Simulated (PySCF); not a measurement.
**Ionisation energy of Ac(2+) by level of theory**

Ac(2+) [Rn] 7s1 (2S) → Ac(3+) [Rn] (1S), as a difference of total energies. All numbers are calculated (PySCF 2.14, the spin-free X2C one-electron Hamiltonian (Gaussian nucleus), in cc-pVDZ-X2C (9s8p6d4f1g, 100 functions)). The calculations carry no spin-orbit coupling.

| method | ionisation energy (eV) | difference from reference (eV) |
| --- | --- | --- |
| UHF | 16.574 | -0.862 |
| B3LYP | 17.640 | +0.204 |
| CAM-B3LYP | 17.559 | +0.123 |
| B97-3 | 17.165 | -0.271 |

Reference: 17.436 ± 0.006 eV (semi-empirical (NIST evaluation); NIST Atomic Spectra Database, ionization energies).
